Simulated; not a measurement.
Compare A (`C[O][GeH]([OH])[F]`) with its isomer B (`[OH][GeH]([OH])[CH2]F`).

Program: an electronic-structure code. Geometries: PBE0-D4/def2-TZVP. ΔE: electronic, gas phase. CCSD(T)/CBS adds triple-zeta CCSD(T) − MP2 to the extrapolated MP2 energy (def2 sets, frozen cores). Functionals use def2-TZVPP. B3LYP here is the variant with VWN-RPA as its local correlation; programs differ in this. For Ge outer-core shells are correlated without core-valence functions, which leaves a few kJ/mol of doubt a bond. Scalar relativity is left out up to krypton. One conformer a species, not always the lowest.

**Question.** Which isomer does CCSD(T)/CBS put lower? Give the gap. (Best estimate.)

**Answer.** The program gave: A, by 103.5 kJ/mol.

**Question.** Give E(B) − E(A) in kJ/mol with B3LYP-D4, B2PLYP, CCSD/def2-TZVPP, MP2/def2-TZVPP, B3LYP, HF/def2-TZVPP, r2SCAN-D4. (Best estimate.)

**Answer.** The calculation gave: B3LYP-D4 103.2, B2PLYP 106.9, CCSD/def2-TZVPP 106.4, MP2/def2-TZVPP 109.4, B3LYP 102.6, HF/def2-TZVPP 119.1, r2SCAN-D4 104.8. None reverses the order clearly.

Largest T1 diagnostic: 0.012.

From PBE to PBE0 (25 % exact exchange), in def2-TZVPP and without D4, E(B) − E(A) moves by +4.1 kJ/mol. In def2-TZVPP, CCSD(T) changes the Hartree–Fock value by −13.5 kJ/mol (the triples alone add −0.8 kJ/mol) and MP2 changes it by −9.8 kJ/mol.

Wall-clock times of runs on species here (10 atoms): PBE0-D4/def2-TZVPP single point (2 runs), 3.1 to 4 s each on 2 to 4 threads; CCSD(T)/def2-TZVPP single point (2 runs), 7 s to 4.5 min each on 2 to 4 threads, plus one NVIDIA H100 GPU for one of the runs. They ran on AMD EPYC 7R13 or Arm Neoverse V1. The hosts and some GPUs were shared with other jobs. The program was a development build.
